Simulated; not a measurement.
The numbers below are computed, except where a source is named.
Neutral roentgenium inside a hard spherical wall (all orbitals vanish at R), configuration held at [Rn] 5f14 6d10 7s1 and not refilled when levels cross. Code: a radial shooting solver on a logarithmic mesh with Libxc functionals. Model: scalar-relativistic Kohn-Sham, r2SCAN, spin-polarised, spherical densities, finite nucleus; open shells are filled with parallel spins first (spin-orbit coupling, left out, can overturn this in heavy ions); meta-GGA in the generalised Kohn-Sham scheme; Fermi nuclear charge, rms radius 6.05 fm (estimated from 0.836 A^(1/3) + 0.57 fm). Eigenvalues in eV for spin up, with the zero of energy where the potential of the charges vanishes at infinity; a dash marks a level that is unbound or too diffuse for the functional's potential to be trusted. A positive occupied level is held by the wall or, in an anion where self-interaction has pushed it up, behind a barrier. The pressure on the wall is -dE/dV.

R (bohr),E (hartree),kinetic (hartree),e(5f),e(6p),e(7s),e(6d),"e(7p, empty)","e(7d, empty)",pressure (GPa)
free,-45787.0757,60120.121,-63.988,-57.392,-9.055,-6.772,-,-,0
15,-45787.0757,60120.121,-63.988,-57.392,-9.055,-6.772,-0.529,-,< 0.0001
12,-45787.0757,60120.121,-63.988,-57.392,-9.054,-6.772,-0.490,2.615,< 0.0001
8,-45787.0750,60120.129,-63.941,-57.346,-9.020,-6.732,-0.068,5.781,0.0378
6,-45787.0611,60120.248,-63.439,-56.864,-8.619,-6.310,1.426,11.298,1.47
5,-45787.0053,60120.634,-62.193,-55.695,-7.527,-5.278,4.075,18.129,10.5
4,-45786.7127,60122.290,-58.231,-52.102,-3.513,-1.946,11.877,33.790,89.4
3,-45784.8982,60130.831,-45.493,-41.183,13.455,9.823,40.286,78.779,1080
1.5,-45705.2697,60441.760,91.190,110.03,373.63,210.43,501.42,624.65,270000

Time and hardware: 9 timed runs behind this took 0.38 to 0.44 s of wall time each (median 0.41 s), on one thread (processor not recorded).
